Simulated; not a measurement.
Species: Tb3+. Configuration: [Xe] 4f8.

Calculated with a radial shooting solver on a logarithmic mesh with Libxc functionals: Dirac Kohn-Sham, PBE, spin-unpolarised, spherical densities, finite nucleus; open shells fill j = l - 1/2 first; Fermi nuclear charge, rms radius 5.06 fm.

Energy parts (hartree):
| part | energy |
|---|---|
| total | -11716.4456 |
| kinetic | 12812.2223 |
| electron-nucleus | -28770.0065 |
| Hartree | 4497.5806 |
| exchange-correlation | -256.2420 |

Orbitals (lengths in bohr, moments of r in powers of bohr; r(max) is where P^2 peaks):
[
 {"orbital": "1s1/2", "occ.": "2", "eigenvalue (hartree)": "-1904.603", "<r>": "0.02151", "<1/r>": "73.09", "<r^2>": "0.0006317", "r(max)": "0.01364"},
 {"orbital": "2s1/2", "occ.": "2", "eigenvalue (hartree)": "-316.5460", "<r>": "0.09096", "<1/r>": "17.47", "<r^2>": "0.009830", "r(max)": "0.07767"},
 {"orbital": "2p1/2", "occ.": "2", "eigenvalue (hartree)": "-300.8891", "<r>": "0.07590", "<1/r>": "17.45", "<r^2>": "0.007125", "r(max)": "0.05859"},
 {"orbital": "2p3/2", "occ.": "4", "eigenvalue (hartree)": "-273.4547", "<r>": "0.08284", "<1/r>": "15.35", "<r^2>": "0.008355", "r(max)": "0.06451"},
 {"orbital": "3s1/2", "occ.": "2", "eigenvalue (hartree)": "-71.14162", "<r>": "0.2390", "<1/r>": "6.377", "<r^2>": "0.06539", "r(max)": "0.2200"},
 {"orbital": "3p1/2", "occ.": "2", "eigenvalue (hartree)": "-64.32917", "<r>": "0.2286", "<1/r>": "6.292", "<r^2>": "0.06080", "r(max)": "0.2073"},
 {"orbital": "3p3/2", "occ.": "4", "eigenvalue (hartree)": "-58.66643", "<r>": "0.2418", "<1/r>": "5.759", "<r^2>": "0.06781", "r(max)": "0.2198"},
 {"orbital": "3d3/2", "occ.": "4", "eigenvalue (hartree)": "-46.92348", "<r>": "0.2141", "<1/r>": "5.639", "<r^2>": "0.05395", "r(max)": "0.1744"},
 {"orbital": "3d5/2", "occ.": "6", "eigenvalue (hartree)": "-45.68825", "<r>": "0.2182", "<1/r>": "5.507", "<r^2>": "0.05591", "r(max)": "0.1779"},
 {"orbital": "4s1/2", "occ.": "2", "eigenvalue (hartree)": "-15.04136", "<r>": "0.5409", "<1/r>": "2.666", "<r^2>": "0.3305", "r(max)": "0.5050"},
 {"orbital": "4p1/2", "occ.": "2", "eigenvalue (hartree)": "-12.37006", "<r>": "0.5521", "<1/r>": "2.559", "<r^2>": "0.3470", "r(max)": "0.5087"},
 {"orbital": "4p3/2", "occ.": "4", "eigenvalue (hartree)": "-11.10577", "<r>": "0.5820", "<1/r>": "2.378", "<r^2>": "0.3854", "r(max)": "0.5352"},
 {"orbital": "4d3/2", "occ.": "4", "eigenvalue (hartree)": "-6.70365", "<r>": "0.6157", "<1/r>": "2.160", "<r^2>": "0.4400", "r(max)": "0.5415"},
 {"orbital": "4d5/2", "occ.": "6", "eigenvalue (hartree)": "-6.47453", "<r>": "0.6262", "<1/r>": "2.115", "<r^2>": "0.4551", "r(max)": "0.5501"},
 {"orbital": "4f5/2", "occ.": "6", "eigenvalue (hartree)": "-1.26760", "<r>": "0.8235", "<1/r>": "1.585", "<r^2>": "0.8776", "r(max)": "0.5480"},
 {"orbital": "4f7/2", "occ.": "2", "eigenvalue (hartree)": "-1.23642", "<r>": "0.8349", "<1/r>": "1.565", "<r^2>": "0.9039", "r(max)": "0.5529"},
 {"orbital": "5s1/2", "occ.": "2", "eigenvalue (hartree)": "-2.80438", "<r>": "1.300", "<1/r>": "1.026", "<r^2>": "1.896", "r(max)": "1.172"},
 {"orbital": "5p1/2", "occ.": "2", "eigenvalue (hartree)": "-2.06087", "<r>": "1.444", "<1/r>": "0.9125", "<r^2>": "2.356", "r(max)": "1.272"},
 {"orbital": "5p3/2", "occ.": "4", "eigenvalue (hartree)": "-1.88359", "<r>": "1.531", "<1/r>": "0.8513", "<r^2>": "2.649", "r(max)": "1.347"}
]

The highest occupied level is 4f7/2 at -33.645 eV. For comparison, the ionisation energy in NIST's Atomic Spectra Database is 39.33 eV (semi-empirical). In exact Kohn-Sham theory the highest level is minus the ionisation energy, but local and semilocal functionals leave it too shallow, through self-interaction and a potential that decays too fast; potentials with the right tail come closer. The electron density at the nucleus is 6.867e+05 e/bohr^3.

Beside tabulated values, note that spin-unpolarised runs miss the spin-polarisation part of the exchange energy of open shells.

Cost: the calculation behind this took 0.13 s of wall time on one thread (processor not recorded).
